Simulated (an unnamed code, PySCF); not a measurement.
Reaction (SMILES): CC/C=C\CC → [CH3] (CH3) + [CH2]/C=C\CC (the C-C bond at the site shown breaks; other sites are not compared here)
Structures are relaxed separately at B3LYP-D3(BJ)/def2-TZVP in the unnamed code, one conformer each, not searched for the lowest. Frequencies are from the unnamed code or PySCF. Markedly spin-contaminated UHF reference, which strains HF, MP2 and, less, CCSD(T): [CH2]/C=C\CC.
Geometry of the first species:
```xyz
18

C      2.7611    -0.2245    -0.0421
C      1.4339     0.0940    -0.7403
C      0.5363     0.9440     0.1078
C     -0.6451     0.6169     0.6274
C     -1.3936    -0.6722     0.4680
C     -2.7115    -0.4876    -0.2933
H      2.5900    -0.8024     0.8679
H      3.4212    -0.8000    -0.6940
H      3.2843     0.6915     0.2411
H      1.6457     0.6272    -1.6736
H      0.9373    -0.8349    -1.0236
H      0.9251     1.9351     0.3297
H     -1.1553     1.3679     1.2260
H     -1.6143    -1.0770     1.4618
H     -0.7802    -1.4188    -0.0380
H     -3.3498     0.2478     0.2014
H     -2.5248    -0.1337    -1.3088
H     -3.2660    -1.4260    -0.3546
```

Quantity: bond dissociation energy (enthalpy at 298 K, with B3LYP-D3(BJ) rigid-rotor harmonic-oscillator terms), in kcal/mol. Valence correlation only, unless marked. UHF or UKS for open shells. Spin-orbit coupling is left out. Non-relativistic. Basis-set limits of correlation are two-point, X^-3; Hartree-Fock from the larger set.

| level | program | bond dissociation energy (kcal/mol) |
|---|---|---|
| SVWN5/def2-TZVPD | unnamed code | 87.8 |
| r2SCAN-D3(BJ)/def2-TZVPD | unnamed code + dftd3 | (withheld) |
| PBE0-D3(BJ)/def2-TZVP | unnamed code + dftd3 | (withheld) |
| SCS-MP2/6-31G | unnamed code | 73.0 |
| CCSD(T)/CBS(cc-pVTZ,cc-pVQZ) | unnamed code | 74.8 |

**Question.** Fill in the missing entries.

**Answer.** 
- r2SCAN-D3(BJ)/def2-TZVPD, bond dissociation energy (kcal/mol): 64.2
- PBE0-D3(BJ)/def2-TZVP, bond dissociation energy (kcal/mol): 71.5
